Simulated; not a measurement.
Problem. Excited configurations of Hs4+: one electron is placed in a higher orbital outside [Rn] 5f14 6d3. The ground configuration is [Rn] 5f14 6d4. All-electron calculation, scalar-relativistic Kohn-Sham, PBE, spin-polarised, spherical densities, point nucleus; open shells are filled with parallel spins first (spin-orbit coupling, left out, can overturn this in heavy ions). Program: a radial shooting solver on a logarithmic mesh with Libxc functionals. Excitation = E - E(ground); binding = E(ion) - E, where the ion is the core of charge +5; n* = 5/sqrt(2 binding) in atomic units, and the quantum defect is n - n*.

| outer orbital | excitation (eV) | binding (eV) | n* | quantum defect | eigenvalue (eV) | <r> (bohr) |
|---|---|---|---|---|---|---|
| 6f | 27.723 | 23.843 | 3.777 | 2.223 | -20.429 | 3.118 |
| 7s | 1.901 | 49.665 | 2.617 | 4.383 | -45.018 | 2.253 |
| 7p | 15.553 | 36.013 | 3.073 | 3.927 | -32.402 | 2.837 |
| 7f | 36.388 | 15.178 | 4.734 | 2.266 | -13.642 | 5.754 |

Estimate the row for 7d.

Solution. excitation (eV) 27.309; binding (eV) 24.257; n* 3.745; quantum defect 3.255; eigenvalue (eV) -21.766; <r> (bohr) 3.836. The Delta-SCF ionisation energy is 51.566 eV (NIST Atomic Spectra Database: 51.2 eV, semi-empirical). Self-interaction in the functional shifts the binding energies and quantum defects, so they are the method's values and not measured ones. Open shells are spherical and high-spin; term and fine-structure splittings are not resolved. Spin-orbit splitting is averaged out at the scalar-relativistic level.

Timing: 7 timed runs behind this took 0.52 to 0.58 s of wall time each (median 0.54 s), on one thread (processor not recorded).
